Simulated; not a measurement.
The hassium ion Hs2+, configuration [Rn] 5f14 6d5 7s1. All-electron calculation, scalar-relativistic Kohn-Sham, PBEsol, spin-polarised, spherical densities, point nucleus; open shells are filled with parallel spins first (spin-orbit coupling, left out, can overturn this in heavy ions). Program: a radial shooting solver on a logarithmic mesh with Libxc functionals.

Normalised radial functions P(r) = r R(r), r in bohr:

r,6p up,6p down,6d down
0.0007364,0.0030,0.0031,0.0000
0.001006,0.0049,0.0050,0.0000
0.001363,0.0078,0.0079,0.0000
0.001863,0.0125,0.0127,0.0001
0.002545,0.0198,0.0202,0.0002
0.003449,0.0309,0.0316,0.0005
0.004711,0.0481,0.0491,0.0012
0.006436,0.0730,0.0745,0.0026
0.008723,0.1061,0.1083,0.0055
0.01192,0.1479,0.1510,0.0117
0.01628,0.1899,0.1939,0.0239
0.02206,0.2133,0.2177,0.0457
0.03014,0.1882,0.1921,0.0825
0.04118,0.0812,0.0829,0.1336
0.05581,-0.0979,-0.0999,0.1823
0.07625,-0.2656,-0.2712,0.1906
0.1042,-0.2402,-0.2452,0.1017
0.1412,0.0530,0.0542,-0.0848
0.1929,0.3733,0.3811,-0.2535
0.2635,0.2407,0.2454,-0.1872
0.3571,-0.3121,-0.3191,0.1324
0.4878,-0.5531,-0.5638,0.3917
0.6665,0.0318,0.0356,0.2127
0.9032,0.8128,0.8305,-0.2935
1.234,1.0440,1.0511,-0.7289
1.686,0.7021,0.6871,-0.8097
2.285,0.2882,0.2738,-0.6131
3.121,0.0650,0.0610,-0.3271
4.264,0.0071,0.0066,-0.1155
5.779,0.0003,0.0003,-0.0260
7.895,0.0000,0.0000,-0.0029

6p up: eigenvalue -67.243 eV, 4 radial nodes at r = 0.0478, 0.135, 0.304, 0.659 bohr, <r> = 1.29 bohr, 90 % of the charge inside 1.85 bohr. 6p down: eigenvalue -64.668 eV, 4 radial nodes at r = 0.0478, 0.135, 0.304, 0.658 bohr, <r> = 1.28 bohr, 90 % of the charge inside 1.83 bohr. 6d down (empty): eigenvalue -20.509 eV, 3 radial nodes at r = 0.124, 0.320, 0.765 bohr, <r> = 1.88 bohr, 90 % of the charge inside 2.83 bohr.

Cost: the run behind this needed 0.44 s of wall time on one thread (processor not recorded).
